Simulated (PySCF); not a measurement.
C₃H₇, charge +1, singlet, at a GFN2-xTB geometry (a state made from the parent by changing its charge), with bond 5-1 at 1.4 times its length; CASSCF(4,4)+NEVPT2/STO-3G run with PySCF.

PySCF was given this input:
```python
from pyscf import gto, scf, mcscf, mrpt
import numpy

mol = gto.Mole()
mol.atom = '''
    C     1.246363    0.222519    0.194424
    C     0.033402   -0.280458   -0.355323
    C    -1.275499    0.022128    0.115529
    H     1.912610   -0.616089    0.449339
    H     1.068007    1.157158    1.383162
    H     1.840594    0.702677   -0.598337
    H     0.113522   -0.953190   -1.207634
    H    -1.815623   -0.912341    0.332705
    H    -1.887639    0.406425   -0.714972
    H    -1.308018    0.697266    0.967597
'''
mol.basis = 'sto-3g'
mol.charge = 1
mol.spin = 0
mol.verbose = 4
mol.build()

mf = scf.RHF(mol)
mf.kernel()
mc = mcscf.CASSCF(mf, 4, 4)
mc.fix_spin_(ss=0.0)
mc.kernel()
occ = numpy.linalg.eigvalsh(mc.fcisolver.make_rdm1(mc.ci, mc.ncas, mc.nelecas))[::-1]
ss = mc.fcisolver.spin_square(mc.ci, mc.ncas, mc.nelecas)[0]
print('natural occupations', occ.round(4), ' <S^2>', round(ss, 4))
e2 = mrpt.NEVPT(mc).kernel()
print('E(NEVPT2) = %.10f' % (mc.e_tot + e2))
```

It wrote (shortened):

```
PySCF version 2.14.0

[INPUT] verbose = 4
[INPUT] num. atoms = 10
[INPUT] num. electrons = 24
[INPUT] charge = 1
[INPUT] spin (= nelec alpha-beta = 2S) = 0
[INPUT] symmetry False subgroup None
[INPUT] Mole.unit = angstrom
[INPUT] Symbol           X                Y                Z      unit          X                Y                Z       unit  Magmom
[...]
nuclear repulsion = 75.9834630786731
number of shells = 16
number of NR pGTOs = 66
number of NR cGTOs = 22
basis = sto-3g
ecp = {}

******** <class 'pyscf.scf.hf.RHF'> ********
method = RHF
initial guess = minao
damping factor = 0
level_shift factor = 0
DIIS = <class 'pyscf.scf.diis.CDIIS'>
diis_start_cycle = 1
diis_space = 8
diis_damp = 0
SCF conv_tol = 1e-09
SCF conv_tol_grad = None
SCF max_cycles = 50
direct_scf = True
direct_scf_tol = 1e-13
Set gradient conv threshold to 3.16228e-05
Initial guess from minao.
init E= -116.402218397838
[...]
cycle= 1 E= -115.871995189656  delta_E= 0.53  |g|= 0.368  |ddm|= 3.44
[...]
cycle= 2 E= -115.922671735422  delta_E= -0.0507  |g|= 0.0913  |ddm|= 0.625
[...]
cycle= 3 E= -115.926452405802  delta_E= -0.00378  |g|= 0.0276  |ddm|= 0.147
[...]
cycle= 4 E= -115.926892714367  delta_E= -0.00044  |g|= 0.00566  |ddm|= 0.0565
[...]
cycle= 5 E= -115.926917760376  delta_E= -2.5e-05  |g|= 0.00202  |ddm|= 0.0114
[...]
cycle= 6 E= -115.926921165006  delta_E= -3.4e-06  |g|= 0.000191  |ddm|= 0.00559
[...]
cycle= 7 E= -115.926921188854  delta_E= -2.38e-08  |g|= 3.5e-05  |ddm|= 0.000512
[...]
cycle= 8 E= -115.9269211893  delta_E= -4.46e-10  |g|= 5.92e-06  |ddm|= 5.2e-05
[...]
Extra cycle  E= -115.926921189317  delta_E= -1.72e-11  |g|= 1.76e-06  |ddm|= 1.07e-05
converged SCF energy = -115.926921189317

******** <class 'pyscf.mcscf.mc1step.CASSCF'> ********
CAS (2e+2e, 4o), ncore = 10, nvir = 8
max_cycle_macro = 50
max_cycle_micro = 4
conv_tol = 1e-07
conv_tol_grad = None
orbital rotation max_stepsize = 0.02
orbital rotation threshold for CI restart = 0.01
augmented hessian ah_max_cycle = 30
augmented hessian ah_conv_tol = 1e-12
augmented hessian ah_linear dependence = 1e-14
augmented hessian ah_level shift = 1e-08
augmented hessian ah_start_tol = 2.5
augmented hessian ah_start_cycle = 3
augmented hessian ah_grad_trust_region = 3
kf_trust_region = 3
kf_interval = 4
ci_response_space = 4
ci_grad_trust_region = 3
with_dep4 0
natorb = False
canonicalization = True
sorting_mo_energy = False
ao2mo_level = 2
internal_rotation = False
******** <class 'pyscf.fci.addons.SpinPenaltyFCISolver'> ********
max. cycles = 50
conv_tol = 1e-08
davidson only = True
linear dependence = 1e-12
level shift = 0.001
max iter space = 12
nroots = 1
pspace_size = 400
spin = None
CASCI E = -115.955327379194  S^2 = 0.0000000
Set conv_tol_grad to 0.000316228
macro iter   1 ( 21 JK    4 micro), CASSCF E = -115.965741882770  dE = -1.04145036e-02  S^2 = 0.0000000
               |grad[o]|= 0.03  |grad[c]|=0.0224  |ddm|=0.0231  |maxRot[o]|=0.129
macro iter   2 ( 21 JK    4 micro), CASSCF E = -115.967738086102  dE = -1.99620333e-03  S^2 = 0.0000000
               |grad[o]|=0.0118  |grad[c]|=0.00395  |ddm|=0.00164  |maxRot[o]|=0.312
macro iter   3 ( 21 JK    4 micro), CASSCF E = -115.969801830019  dE = -2.06374392e-03  S^2 = 0.0000000
               |grad[o]|=0.00936  |grad[c]|=0.00276  |ddm|=0.00298  |maxRot[o]|=0.227
macro iter   4 ( 21 JK    4 micro), CASSCF E = -115.972470696167  dE = -2.66886615e-03  S^2 = 0.0000000
               |grad[o]|=0.00786  |grad[c]|=0.00351  |ddm|=0.00612  |maxRot[o]|=0.241
macro iter   5 ( 21 JK    4 micro), CASSCF E = -115.975373527352  dE = -2.90283118e-03  S^2 = 0.0000000
               |grad[o]|=0.00682  |grad[c]|=0.00292  |ddm|=0.00839  |maxRot[o]|=0.292
macro iter   6 ( 19 JK    4 micro), CASSCF E = -115.976302899913  dE = -9.29372561e-04  S^2 = 0.0000000
               |grad[o]|=0.00582  |grad[c]|=0.00218  |ddm|=0.00258  |maxRot[o]|=0.174
macro iter   7 ( 18 JK    4 micro), CASSCF E = -115.976386418090  dE = -8.35181778e-05  S^2 = 0.0000000
               |grad[o]|=0.0024  |grad[c]|=0.0024  |ddm|=0.000539  |maxRot[o]|=0.0205
macro iter   8 ( 13 JK    4 micro), CASSCF E = -115.976493416213  dE = -1.06998123e-04  S^2 = 0.0000000
               |grad[o]|=0.00212  |grad[c]|=0.0015  |ddm|=0.000358  |maxRot[o]|=0.0409
macro iter   9 ( 12 JK    4 micro), CASSCF E = -115.976526640613  dE = -3.32243999e-05  S^2 = 0.0000000
               |grad[o]|=0.00109  |grad[c]|=0.000704  |ddm|=0.000324  |maxRot[o]|=0.0305
macro iter  10 (  8 JK    2 micro), CASSCF E = -115.976528630105  dE = -1.98949240e-06  S^2 = 0.0000000
               |grad[o]|=0.000309  |grad[c]|=0.000109  |ddm|=0.000123  |maxRot[o]|=0.00724
macro iter  11 (  1 JK    1 micro), CASSCF E = -115.976528630134  dE = -2.89759328e-11  S^2 = 0.0000000
               |grad[o]|=2.63e-05  |grad[c]|=5.43e-06  |ddm|=7.48e-06  |maxRot[o]|=    0
1-step CASSCF converged in  11 macro (176 JK  39 micro) steps
CASSCF canonicalization
Density matrix diagonal elements [1.98772944 1.92029352 0.01235356 0.07962348]
CASSCF energy = -115.976528630134
CASCI E = -115.976528630134  E(CI) = -5.55306119995431  S^2 = 0.0000000
natural occupations [1.9877 1.9206 0.0794 0.0123]  <S^2> 0.0

******** <class 'pyscf.mrpt.nevpt2.NEVPT'> ********
NEVPT2 (2e+2e, 4o), ncore = 10, nvir = 8
root = 0
Natural occ [1.98773556 1.92056158 0.07935542 0.01234743]
Natural orbital (expansion on meta-Lowdin AOs) in CAS space
               #1        #2        #3        #4
0 C 1s          -0.00001   0.00207   0.00335  -0.00000
0 C 2s          -0.00008   0.30856  -0.31525   0.00002
0 C 2px         -0.03111  -0.11886   0.10657   0.02780
0 C 2py          0.57345   0.40088  -0.35613  -0.51000
0 C 2pz         -0.45548   0.51278  -0.45562   0.40513
1 C 1s          -0.00000   0.00097  -0.00070   0.00000
1 C 2s          -0.00015  -0.02571   0.02001  -0.00004
1 C 2px         -0.01058  -0.02985   0.02562  -0.00035
1 C 2py          0.19107  -0.01214   0.02181   0.00582
1 C 2pz         -0.15194  -0.01321   0.02573  -0.00464
2 C 1s          -0.00000   0.00067  -0.00023  -0.00000
2 C 2s          -0.00003  -0.03966   0.01440   0.00000
2 C 2px          0.00198  -0.04752   0.03969  -0.00101
2 C 2py         -0.03609  -0.00536  -0.01391   0.01841
2 C 2pz          0.02869  -0.00348  -0.02024  -0.01464
3 H 1s          -0.44525  -0.03999   0.00980  -0.53589
4 H 1s           0.00001   0.67245   0.73843   0.00000
5 H 1s           0.44533  -0.03999   0.00980   0.53591
6 H 1s           0.00001   0.07536  -0.06841   0.00002
7 H 1s           0.04649   0.00730   0.00043  -0.00150
8 H 1s          -0.04656   0.00731   0.00045   0.00148
9 H 1s           0.00001   0.00928  -0.00996   0.00001
<CAS-nat-orb|mo-hf>  11     9        0.62035195
<CAS-nat-orb|mo-hf>  11     11       0.78428063
<CAS-nat-orb|mo-hf>  12     12       0.95330455
<CAS-nat-orb|mo-hf>  13     14       0.97748045
<CAS-nat-orb|mo-hf>  14     16      -0.59875902
<CAS-nat-orb|mo-hf>  14     19      -0.78176940
Sr    (-1)',   E = -0.00086795355749
Si    (+1)',   E = -0.00076163113871
Sijrs (0)  ,   E = -0.09943310306130
Sijr  (+1) ,   E = -0.00205760013240
Srsi  (-1) ,   E = -0.00970744129982
Srs   (-2) ,   E = -0.00231581737089
Sij   (+2) ,   E = -0.00102284918197
Sir   (0)' ,   E = -0.01802376270345
Nevpt2 Energy = -0.134190158446032
E(NEVPT2) = -116.1107187886
```
